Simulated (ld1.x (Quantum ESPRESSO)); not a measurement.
**O (Z = 8): ultrasoft pseudisation with BLYP, scalar-relativistic reference atom.**

ld1.x (Quantum ESPRESSO) 7.5 input, shortened:

```
&input
   title='O', zed=8., rel=1, dft='BLYP', iswitch=3,
   config='[He] 2s2 2p2.5 3d-2'
 /
 &inputp
   pseudotype=3, tm=.true., lloc=-1, rcloc=0.90,
   nlcc=.false.
 /
6
2S  1  0   2.00   0.00  0.70  0.95  0.0
2S  1  0   0.00  -0.50  0.70  0.95  0.0
2P  2  1   2.50   0.00  1.05  1.40  0.0
2P  2  1   0.00  -0.65  1.05  1.40  0.0
3D  3  2  -2.00   0.45  1.20  1.30  0.0
3D  3  2  -2.00   0.90  1.20  1.30  0.0
 &test
   configts(1)='2s2 2p2.5'
 /
```

All-electron outer shells of the reference configuration (BLYP, scalar-relativistic, ld1.x):

| shell | level (eV) | outermost node (bohr) | outermost maximum (bohr) |
| --- | --- | --- | --- |
| 2s | -48.54 | 0.27 | 0.85 |
| 2p | -33.48 | – | 0.76 |

(1) Is the overlap operator S = 1 + Σ q|β⟩⟨β| positive definite (Bessel basis up to 400 Ry)?

(2) Tests: 2s2 2p4; 2s2 2p3; 2s2 2p2; 2s2 2p3.5; 2s2 2p4.3; 2s2 2p1; 2s1 2p5. Which has the largest error in its energy relative to the reference configuration, and how large is it?

## Answers

(1) No: its lowest eigenvalue is -0.010, in the d channel, so the generalised eigenproblem breaks down once the basis is large enough.

(2) 2s2 2p1, with +121 meV (all-electron minus pseudo) on +73.10 eV.

The ghost test of this file was not conclusive. Its overlap operator is not positive definite in a basis up to 400 Ry (lowest eigenvalue d -0.01), so the file is unfit for use: the generalised eigenproblem breaks down once the basis is large enough, and its test numbers describe a broken file.

Cost: the calculation behind this needed 3.4 s of wall time on one thread (processor not recorded).
